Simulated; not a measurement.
Born–Oppenheimer molecular dynamics of FGe2H5 (8 atoms, charge 0, multiplicity 1). It starts at the highest image of a converged band. Of that band: The profile has 2 maxima (images 4, 6) with wells between them (image 5): this band takes more than one step, which may be the mechanism or a detour left from its start path. A vibrational analysis at the climbing image gives one clearly imaginary mode, 1302i cm⁻¹: a first-order saddle point.

Method: RKS PBE0/def2-SVP.

```json
{"ensemble": "NVE (velocity Verlet)", "time step": "0.5 fs", "steps asked": "200", "starting velocities drawn for": "100 K", "seed": "6113"}
```

First frame:

```xyz
8
Properties=species:S:1:pos:R:3
Ge 0.467 0.104 -0.374
F 0.296 -0.212 1.632
H 1.374 -0.077 0.985
Ge -1.031 1.987 -0.806
H -2.454 1.675 -0.307
H -0.511 3.256 -0.110
H -1.080 2.240 -2.326
H -0.268 -1.138 -0.959
```

What does the run give?

All steps were run.

```
steps done                                               : 200
time covered                                             : 100 fs
mean temperature over the second half                    : 526 K
spread of the potential energy over the second half      : 8.9 meV per atom
mean potential energy of the second half above the start : -41.4 meV per atom
```

The conserved energy stayed within 0.49 meV per atom of its start (net change -0.24 meV per atom), so the integration is sound. The system heated up, since it started high on the potential surface and ran downhill. A run of 0.1 ps of so small a system gives no equilibrium averages. The orbitals stay closed-shell, which can raise the energy where a bond breaks towards radicals; this wasn't checked here.

What happens to the structure?

The step under study would form F2–H3 and break Ge1–F2, Ge1–H3. These pairs go: F2–H3 1.26 → 0.88 Å, Ge1–F2 2.04 → 3.28 Å, Ge1–H3 1.64 → 3.58 Å. In the last frame they stand as after the step (other bonds may differ from the relaxed reactants and products). It ends as FH + Ge2H4. Pairs count as bonded within 1.25 times the sum of covalent radii (0.12 Å more for H–H). Another seed would give other details.

How do temperature and energy run in time?


```
time (fs)  T (K)  potential energy less start (eV)  conserved less start (meV/atom)
      0.0    100                             0.000                             0.00
      8.0     66                             0.026                             0.01
     16.0    378                            -0.217                            -0.16
     24.0    672                            -0.444                            -0.01
     32.0    728                            -0.487                             0.10
     40.0    578                            -0.370                             0.16
     48.0    473                            -0.288                             0.18
     56.0    468                            -0.284                             0.18
     64.0    426                            -0.252                             0.17
     72.0    428                            -0.253                             0.16
     80.0    532                            -0.334                             0.12
     88.0    441                            -0.264                             0.10
     96.0    367                            -0.207                             0.06
```

The run took 7.6 min on 2 threads of Arm Neoverse V2, with other jobs on the host, peak memory 0.24 GiB.
